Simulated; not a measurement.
All-electron atom: the erbium ion Er4+ in [Kr] 4d10 4f11 5s2 5p5 (not the ground configuration). Method: scalar-relativistic Kohn-Sham, PBE, spin-unpolarised, spherical densities, point nucleus; computed with a radial shooting solver on a logarithmic mesh with Libxc functionals.

Local quantities along the radius. ELF = 1/(1 + alpha^2) is the electron localisation function; alpha = (tau - tau_W)/tau_unif compares the Pauli kinetic energy density with that of the uniform gas; s = |grad rho|/(2 (3 pi^2)^(1/3) rho^(4/3)) is the reduced gradient. tau is taken from the large components.

r (bohr)	ELF	alpha	s
0.001551	0.999	0.02555	0.7053
0.002086	0.999	0.02815	0.6365
0.002804	0.999	0.03250	0.5918
0.00377	0.998	0.03977	0.5680
0.005069	0.997	0.05241	0.5636
0.006815	0.994	0.07585	0.5785
0.009163	0.985	0.1234	0.6137
0.01242	0.948	0.2345	0.6690
0.0167	0.802	0.4963	0.7202
0.02245	0.484	1.032	0.6882
0.03018	0.328	1.431	0.4778
0.04057	0.490	1.020	0.2907
0.05455	0.718	0.6270	0.3217
0.07334	0.693	0.6663	0.4501
0.09861	0.401	1.222	0.4580
0.1326	0.422	1.170	0.2331
0.1797	0.715	0.6310	0.2991
0.2416	0.595	0.8249	0.5398
0.3248	0.241	1.776	0.3588
0.4366	0.617	0.7872	0.1881
0.5871	0.685	0.6780	0.4267
0.7893	0.406	1.210	0.6086
1.061	0.375	1.291	0.5502
1.427	0.561	0.8843	0.7600
1.918	0.416	1.184	1.502
2.6	0.072	3.603	3.741
3.495	0.002	24.37	12.53
4.699	0.000	456.7	63.28

On this mesh the ELF has minima near r = 0.030, 0.11, 0.32, 0.92 bohr, which separate the shells, and maxima near 0.064 (0.74), 0.21 (0.73), 0.50 (0.71), 1.4 (0.56).

Self-consistent cycle (total energy in hartree, residual of the potential): 1: -13054.00972, 2e+01; 2: -13076.82537, 9e+00; 3: -13081.90901, 1e+00; 4: -13081.82197, 2e+00; 5: -13082.42554, 4e-02; 6: -13082.43121, 2e-02; 7: -13082.43122, 1e-02; 8: -13082.43125, 5e-03; 9: -13082.43126, 2e-04; 10: -13082.43126, 2e-05; 11: -13082.43126, 8e-06; 12: -13082.43126, 2e-05; 13: -13082.43126, 7e-08; 14: -13082.43126, 4e-09.

The calculation behind this took 0.21 s of wall time on one thread of Arm Neoverse N1. The host was shared with other jobs, which can slow a run.
